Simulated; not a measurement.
Reactions of CH4ClNOSi (`N[Si]1(Cl)CO1`).

Computed with an electronic-structure code on PBE0-D4/def2-TZVP structures; ΔE is electronic, products minus reactants. CBS: MP2 limit from def2 TZ/QZ plus the TZ coupled-cluster correction, frozen cores. This one scheme is used for every species, atoms too. Open shells (•) are unrestricted, without spin–orbit coupling. Spin–orbit coupling would lower the free atoms: a little for C, Cl, O, Si. For Br outer-core shells are correlated without core-valence functions, so the limit isn't a true one: a few kJ/mol of doubt a bond, and 10 to 20 or more in all where bonds break to atoms. Scalar relativity is left out up to krypton. Each species was taken in one conformer, which may not be the lowest.

| reaction | MP2/CBS(def2) (kcal/mol) |
| --- | --- |
| `N[Si]1(Cl)CO1` + H–F → `F[Si]1(Cl)CO1` + NH₃ | -13.5 |
| `N[Si]1(Cl)CO1` → C• + Cl• + 4 H• + N• + O• + Si• | 829.0 |
| `N[Si]1(Cl)CO1` + `[SiH3][O][AlH][Br]` → `[SiH3]O[Si]1(Cl)CO1` + `[NH2][AlH][Br]` | 3.9 |
| `N[Si]1(Cl)CO1` → `O[Si]1(Cl)CN1` | 0.8 |
| `N[Si]1(Cl)CO1` + CH₃OH → `CO[Si]1(Cl)CO1` + NH₃ | -8.3 |
| `N[Si]1(Cl)CO1` + `[AlH3]` → `N[Si]1([AlH2])CO1` + HCl | 25.9 |
| `N[Si]1(Cl)CO1` + H₂O → `O[Si]1(Cl)CO1` + NH₃ | -7.0 |
| `N[Si]1(Cl)CO1` + H₂ → `Cl[SiH]1CO1` + NH₃ | 14.5 |
| `N[Si]1(Cl)CO1` + `O[SiH3]` → `[SiH3]O[Si]1(Cl)CO1` + NH₃ | -12.0 |
| `N[Si]1(Cl)CO1` → `Cl[SiH]1NCO1` | -4.3 |

(1) Give the CCSD(T)/CBS values in the same order. (Best estimate.)

Largest T1 diagnostic: 0.014, for `N[Si]1([AlH2])CO1`.

## Answers

(1) The program gave: -14.3, 806.2, 3.5, 1.2, -8.4, 23.4, -7.3, 12.8, -12.4, -5.0 kcal/mol.

Wall-clock times of runs on species here (2 to 11 atoms): PBE0-D4/def2-TZVP relaxation (19 runs), 0.15 s to 1.9 min each; PBE0-D4/def2-TZVP vibrational analysis (13 runs), 0.15 s to 2.3 min each. They ran on 2 to 4 threads of various AMD EPYC, Arm Neoverse and Intel Xeon processors (where recorded). Some hosts were shared, and the program was a development build.
